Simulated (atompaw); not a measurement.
**Pr: PAW (atompaw) pseudisation with LDA (PW92), scalar-relativistic reference atom.**

atompaw 4.2.0.5 was run on this input:

```
Pr 59
LDA-PW scalarrelativistic loggrid 2001 logderivrange -5 5 251
6 6 5 4 0 0
6 0 1.75
6 1 0.25
5 2 0
4 3 3
0 0 0
c
c
c
c
v
v
c
c
c
v
v
c
c
v
v
3
3.00 2.90 2.85 2.90
n
n
y
1.5
n
y
3
n
bloechl sinc
4 0 ultrasoft
PWSCFOUT
UPFDX 0.0125d0 UPFXMIN -7.d0 UPFZMESH 59.d0
END
```

Command:

```bash
atompaw < Pr.input > Pr.log
```

Resulting log (summary file):

```
Completed calculations for Pr (AE)

 Exchange-correlation type: LDA, Perdew-Wang correlation

 Radial integration grid is logarithmic
 r0 =   1.1407368E-04 h =   6.7303470E-03   n =      2001 rmax =   8.0000000E+01

 Scalar relativistic calculation

 AEatom converged in  92 iterations
   nz     =  59.00
   delta  =       2.454482320616E-14

 All Electron Orbital energies:
  n  l      occupancy      energy
  1  0      2.0000000E+00 -3.0704424E+03
  2  0      2.0000000E+00 -4.9405243E+02
  3  0      2.0000000E+00 -1.0656523E+02
  4  0      2.0000000E+00 -2.1166412E+01
  5  0      2.0000000E+00 -2.8991277E+00
  6  0      1.7500000E+00 -2.7710238E-01
  2  1      6.0000000E+00 -4.4227792E+02
  3  1      6.0000000E+00 -9.0166044E+01
  4  1      6.0000000E+00 -1.5804656E+01
  5  1      6.0000000E+00 -1.6055444E+00
  6  1      2.5000000E-01 -1.0596433E-01
  3  2      1.0000000E+01 -6.7085843E+01
  4  2      1.0000000E+01 -8.1360159E+00
  5  2      0.0000000E+00 -1.7584897E-01
  4  3      3.0000000E+00 -1.2715523E-01

 Total energy
   Total                    :   -18461.16733959902922

 ---
 Completed calculations for Pr (SC)

 Exchange-correlation type: LDA, Perdew-Wang correlation

 Radial integration grid is logarithmic
 r0 =   1.1407368E-04 h =   6.7303470E-03   n =      2001 rmax =   8.0000000E+01

 Scalar relativistic calculation

 SCatom converged in   4 iterations
   nz     =  59.00
   delta  =       9.305667719368E-15

 Valence Electron Orbital energies:
  n  l      occupancy      energy
   5  0      2.0000000E+00 -2.8991277E+00
   6  0      1.7500000E+00 -2.7710238E-01
   5  1      6.0000000E+00 -1.6055445E+00
   6  1      2.5000000E-01 -1.0596434E-01
   5  2      0.0000000E+00 -1.7584897E-01
   4  3      3.0000000E+00 -1.2715523E-01

 Total energy
   Total                    :   -18461.16733960574857
   Valence                  :     -494.33588047475655

 PAW parameters:
       lmax =            3
         rc =    3.0171456802732606
        irc =         1514
   rc_shape =    2.9172990820201337
    rc_vloc =    2.8589841735363035
    rc_core =    2.9172990820201337
   Vloc: Non norm-conserving form with l= 4;e=   0.0000E+00
   Projector type: Bloechl + Gram-Schmidt ortho.
   Sinc^2 compensation charge shape zeroed at   2.9173E+00

 Number of basis functions     8
 No.   n  nodes  l      Energy         Cp coeff         Occ
  1    5    4    0   -0.2899128E+01  0.4101868E-01  0.2000000E+01
  2    6    5    0   -0.2771024E+00 -0.2034228E+01  0.1750000E+01
  3    5    3    1   -0.1605544E+01  0.9993331E+00  0.6000000E+01
  4    6    4    1   -0.1059643E+00  0.4756042E+00  0.2500000E+00
  5    5    2    2   -0.1758490E+00  0.5164942E+00  0.0000000E+00
  6  999    3    2    0.1500000E+01  0.6857881E+00  0.0000000E+00
  7    4    0    3   -0.1271552E+00  0.9854886E+01  0.3000000E+01
  8  999    1    3    0.3000000E+01  0.1804218E+02  0.0000000E+00

 Eigenvalues of overlap operator (in the basis of projectors):
    1        1.00884579E-01
    2        2.34213948E-01
    3        3.23428586E-01
    4        9.33906009E-01
    5        2.69112258E+00
    6        4.10190996E+00
    7        9.17974405E+00
    8        5.52442524E+01

 Orbital leakage outside PAW augmentation regions
   orb  is_core?  %out_of_sphere
   1 0    T           0.00
   2 0    T          -0.00
   3 0    T          -0.00
   4 0    T           0.00
   5 0    F           0.90
   6 0    F          83.62
   2 1    T           0.00
   3 1    T          -0.00
   4 1    T           0.00
   5 1    F           4.14
   6 1    F          95.30
   3 2    T           0.00
   4 2    T           0.00
   5 2    F          47.55
   4 3    F           3.63

 Summary of PAW energies
   Total valence energy     :   -494.33587857472543
   Smooth energy            :      7.73613250060187
   One center               :   -502.07201107532728
   Smooth kinetic           :     20.13044156953551
   Vloc energy              :     -4.04631093549609
   Smooth exch-corr         :    -10.59286169873016
   One-center xc            :   -407.38501003061390
```

The run took about 47 s on one core of a shared server CPU.
